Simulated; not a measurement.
`[NH2][Sn]([OH])([OH])[Cl]` + H₂ → `[NH2][SnH]([OH])[Cl]` + H₂O  (hydrogenolysis of the Sn–O bond)

Calculated with an electronic-structure code (gas phase, PBE0-D4/def2-TZVP geometries, no zero-point term in ΔE). CBS: MP2 limit from def2 TZ/QZ plus the TZ coupled-cluster correction, frozen cores. This one scheme is used for every species. Functionals use def2-TZVPP. Elements past krypton have def2 core potentials. For Sn outer-core shells are correlated without core-valence functions, which leaves a few kJ/mol of doubt a bond. One conformer a species, not always the lowest.

CCSD(T)/CBS gives +8.0 kJ/mol.

(1) Another level gave -0.2 kJ/mol. Which?
A. SCS-MP2/def2-TZVPP
B. PBE0-D4/def2-TZVPP
C. HF/def2-TZVPP
D. CAM-B3LYP-D4/def2-TZVPP

(2) What do rigid-rotor, harmonic-oscillator terms from PBE0-D4/def2-TZVP frequencies (298.15 K, 1 bar) make of the CCSD(T)/CBS value? (An estimate is asked.)

Largest T1 diagnostic among the species: 0.013.

Answers

(1) B. PBE0-D4 -0.2, HF/def2-TZVPP -9.5, CAM-B3LYP-D4 4.2, SCS-MP2/def2-TZVPP 9.8 kJ/mol.

(2) The program gave: ΔZPE = +12.9 kJ/mol, ΔH = +17.7 kJ/mol, ΔS = 23 J/(mol·K), ΔG = +11.0 kJ/mol.

From BLYP to BHLYP (50 % exact exchange), in def2-TZVPP and without D4, ΔE moves by −11.4 kJ/mol. The D4 term adds +5.7 kJ/mol with B3LYP and +3.2 kJ/mol with PBE0; it sums over pairs of atoms, weighted by their polarisabilities, and B3LYP, whose exchange is more repulsive, gets the larger term. In def2-TZVPP, CCSD(T) changes the Hartree–Fock value by +15.2 kJ/mol (the triples alone add +5.4 kJ/mol) and MP2 by +21.2 kJ/mol.

CCSD(T)/CBS has its own doubt, a few kJ/mol and more with outer-core shells, so smaller differences from it don't rank the levels.

B3LYP here is the variant with VWN-RPA as its local correlation; programs differ in this.

Wall times of runs on species here (2 to 9 atoms): PBE0-D4/def2-TZVPP single point (4 runs), 0.05 to 3.4 s each; CAM-B3LYP-D4/def2-TZVPP single point (4 runs), 0.1 to 3.8 s each; B3LYP-D4/def2-TZVPP single point (4 runs), 0.1 to 4.9 s each; PBE0-D4/def2-TZVP relaxation (4 runs), 0.15 to 31 s each; CCSD(T)/def2-TZVPP single point (4 runs), 0.1 s to 4.5 min each; PBE0-D4/def2-TZVP vibrational analysis (4 runs), 0.15 s to 2.6 min each. They ran on 2 to 4 threads of Arm Neoverse V2 (where recorded). Some hosts were shared, and the program was a development build.
